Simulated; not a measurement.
Values are calculated unless marked as measured or tabulated.
Species: the seaborgium ion Sg+. Configuration: [Rn] 5f14 6d2.5 7s1.5 7p1 (fractional occupations, a model configuration).

Level of theory: scalar-relativistic Kohn-Sham, PBE, spin-polarised, spherical densities, finite nucleus; open shells are filled with parallel spins first (spin-orbit coupling, left out, can overturn this in heavy ions); Fermi nuclear charge, rms radius 5.97 fm (estimated from 0.836 A^(1/3) + 0.57 fm) (a radial shooting solver on a logarithmic mesh with Libxc functionals).

Energy parts (eV):
| part | energy |
|---|---|
| total | -1100807.98 |
| kinetic | 1394554.12 |
| electron-nucleus | -2876740.20 |
| Hartree | 398081.15 |
| exchange-correlation | -16703.06 |

Orbitals (lengths in bohr, moments of r in powers of bohr; r(max) is where P^2 peaks):
\begin{tabular}{lrrr}
orbital & occ. & eigenvalue (eV) & r(max) \\ \hline
1s up & 1 & -165712.4 & 0.006076 \\
1s down & 1 & -165712.4 & 0.006076 \\
2s up & 1 & -32856.60 & 0.03813 \\
2s down & 1 & -32856.54 & 0.03813 \\
2p up & 3 & -25614.27 & 0.03432 \\
2p down & 3 & -25614.21 & 0.03432 \\
3s up & 1 & -8670.096 & 0.1094 \\
3s down & 1 & -8670.074 & 0.1094 \\
3p up & 3 & -6719.836 & 0.1161 \\
3p down & 3 & -6719.815 & 0.1161 \\
3d up & 5 & -5391.660 & 0.09577 \\
3d down & 5 & -5391.619 & 0.09577 \\
4s up & 1 & -2400.155 & 0.2424 \\
4s down & 1 & -2400.102 & 0.2424 \\
4p up & 3 & -1767.322 & 0.2667 \\
4p down & 3 & -1767.272 & 0.2667 \\
4d up & 5 & -1261.143 & 0.2692 \\
4d down & 5 & -1261.083 & 0.2692 \\
4f up & 7 & -769.6830 & 0.2283 \\
4f down & 7 & -769.6278 & 0.2283 \\
5s up & 1 & -590.6728 & 0.4875 \\
5s down & 1 & -590.5464 & 0.4875 \\
5p up & 3 & -383.9404 & 0.5516 \\
5p down & 3 & -383.8332 & 0.5517 \\
5d up & 5 & -205.1890 & 0.6104 \\
5d down & 5 & -205.0775 & 0.6104 \\
5f up & 7 & -41.7258 & 0.7034 \\
5f down & 7 & -41.3863 & 0.7029 \\
6s up & 1 & -102.7041 & 0.9985 \\
6s down & 1 & -102.0479 & 0.9968 \\
6p up & 3 & -52.5094 & 1.218 \\
6p down & 3 & -51.2137 & 1.212 \\
6d up & 2.5 & -14.6662 & 1.688 \\
6d down & 0 & -12.6130 & 1.666 \\
7s up & 1 & -16.5167 & 2.405 \\
7s down & 0.5 & -14.3876 & 2.410 \\
7p up & 1 & -8.4174 & 3.279 \\
7p down & 0 & -6.7905 & 3.377 \\
\end{tabular}

The highest occupied level is 7p up at -8.417 eV. The configuration is held as typed, so some empty levels lie below it. Spin moment in Bohr magnetons: 4. Summed over all electrons, <r^2> = 79.22 bohr^2, which gives a Langevin (diamagnetic) susceptibility term of -62.7 x 10^-6 cm^3/mol. The spin density at the nucleus is 403.9 e/bohr^3 (1s 0.6, 2s -2.9, 3s 1.8, 4s 2.1, 5s 1.6, 6s -75.5, 7s 476.2). The density falls to 0.001 e/bohr^3 at r = 4.75 bohr. The electron density at the nucleus is 2.341e+07 e/bohr^3 (large components only).

The calculation behind this took 0.49 s of wall time on one thread (processor not recorded).
